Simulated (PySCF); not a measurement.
All of these have the formula C2H4SSi. Level of theory: PySCF, TDDFT PBE0/def2-SVPD, vertical, gas phase, core orbitals frozen in the response. Geometries: GFN2-xTB; one conformer of each isolated species. Triplets are in the Tamm–Dancoff approximation.

A. `[SiH3]C=C=S`
B. `C#C[SiH2]S`
C. `C1=CS[SiH2]1`

Lowest singlet levels (six at most, fewer where fewer were computed) with oscillator strengths:

1. 440 nm (f 0.000); 242 nm (f 0.005); 216 nm (f 0.003); 203 nm (f 0.002); 187 nm (f 0.675); 187 nm (f 0.133); T1 2.48 eV
2. 288 nm (f 0.006); 263 nm (f 0.051); 245 nm (f 0.002); 214 nm (f 0.002); 197 nm (f 0.000); 191 nm (f 0.000); T1 3.36 eV
3. 225 nm (f 0.028); 208 nm (f 0.000); 204 nm (f 0.002); 200 nm (f 0.006); 197 nm (f 0.018); 191 nm (f 0.000); T1 4.83 eV

Question: Match each spectrum to its molecule.

Answer: 1 = A, 2 = C, 3 = B.
- A: S1 at 2.82 eV, HOMO→LUMO (100%); Löwdin shares by element: HOMO carbon 47%, sulfur 44%; LUMO carbon 48%, sulfur 38%, silicon 6%; HOMO -6.70 and LUMO -2.13 eV.
- B: S1 at 5.51 eV, HOMO→LUMO (97%); Löwdin shares by element: HOMO sulfur 76%, silicon 8%, hydrogen 6% or more; LUMO carbon 43%, silicon 24%, sulfur 18% (atoms not listed hold the other 15%); HOMO -7.46 and LUMO -0.70 eV.
- C: S1 at 4.31 eV, HOMO→LUMO (98%); Löwdin shares by element: HOMO sulfur 54%, carbon 38%, silicon 5%; LUMO silicon 46%, hydrogen 21% or more, sulfur 21%; HOMO -6.34 and LUMO -0.70 eV; point group Cs, 2 of its 6 listed states under f = 0.0005.

Run times: 3 timed runs behind this (TDDFT PBE0/def2-SVPD; inputs of 8 atoms) needed 6.2 to 13 s of wall time each, on one thread of Arm Neoverse N1 or Intel Xeon Platinum 8488C. The hosts were shared with other jobs, which can slow a run.
